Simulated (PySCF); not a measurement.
# What settings do to a single point of Pb(NCS)2

The sound run of Pb(NCS)2 (singlet) uses PySCF 2.14.0, RKS PBE0, Pb def2-SVP with ECP60, N def2-SVP, C def2-SVP, S def2-SVP; non-relativistic Hamiltonian with scalar-relativistic core potentials where named; density fitting; no spin-orbit coupling, grid (50, 194), threshold 1e-8 Eh and 55 cycles, at the relaxed geometry:

```xyz
7

Pb    0.0183    1.4738    0.0000
N    -0.0003   -0.0242    1.5956
C    -0.0046   -0.3719    2.7435
S    -0.0108   -0.8669    4.2485
N    -0.0003   -0.0242   -1.5956
C    -0.0046   -0.3719   -2.7435
S    -0.0108   -0.8669   -4.2485
```

There Pb1 has a Mulliken charge of 0.93 e and the dipole about the centre of mass is 5.76 D. Each run below changes one thing and starts from free metal ions and neutral atoms unless it says otherwise; with 55 cycles, smearing, a level shift and second-order steps follow where DIIS fails, and their cycles count. Energy shifts count from the sound run.

```json
{"change": "grid (30, 86)", "outcome": "converged", "cycles": "13", "energy shift (eV)": "0.0635", "largest force component (eV/Å)": "0.06", "charge on Pb1 (e)": "0.93", "dipole about the centre of mass (D)": "5.76"}
{"change": "cycle limit 5", "outcome": "not converged", "cycles": "5", "energy shift (eV)": "–", "largest force component (eV/Å)": "–", "charge on Pb1 (e)": "–", "dipole about the centre of mass (D)": "–"}
{"change": "S4 put 1.1 Å from Pb1, limit 63 cycles", "outcome": "converged", "cycles": "14", "energy shift (eV)": "136.81", "largest force component (eV/Å)": "433.33", "charge on Pb1 (e)": "0.35", "dipole about the centre of mass (D)": "6.68"}
{"change": "threshold 0.001", "outcome": "converged", "cycles": "9", "energy shift (eV)": "0.0007", "largest force component (eV/Å)": "0.11", "charge on Pb1 (e)": "0.93", "dipole about the centre of mass (D)": "5.82"}
```

(1) How does the run with this change end: start from a density of up to 30 smeared cycles (not counted)?

Unsound on purpose, so not properties of the compound: S4 put 1.1 Å from Pb1, limit 63 cycles.

Forces carry noise of the integration grid, about 0.01 to 0.03 eV/Å.

No frequency check is given that shows the relaxed geometry to be a minimum, and it was reached by following one of several unstable modes of a saddle point.

Answers

(1) outcome converged, cycles 8, energy shift (eV) 0.0000, largest force component (eV/Å) 0.01, charge on Pb1 (e) 0.93, dipole about the centre of mass (D) 5.76.

Timing: 8 timed runs behind this (inputs of 7 atoms; 1 unconverged or failed) lasted 1.6 s to 1.8 min of wall time each (median 5.7 s), on 2 threads of Arm Neoverse V1. The hosts were shared with other jobs.
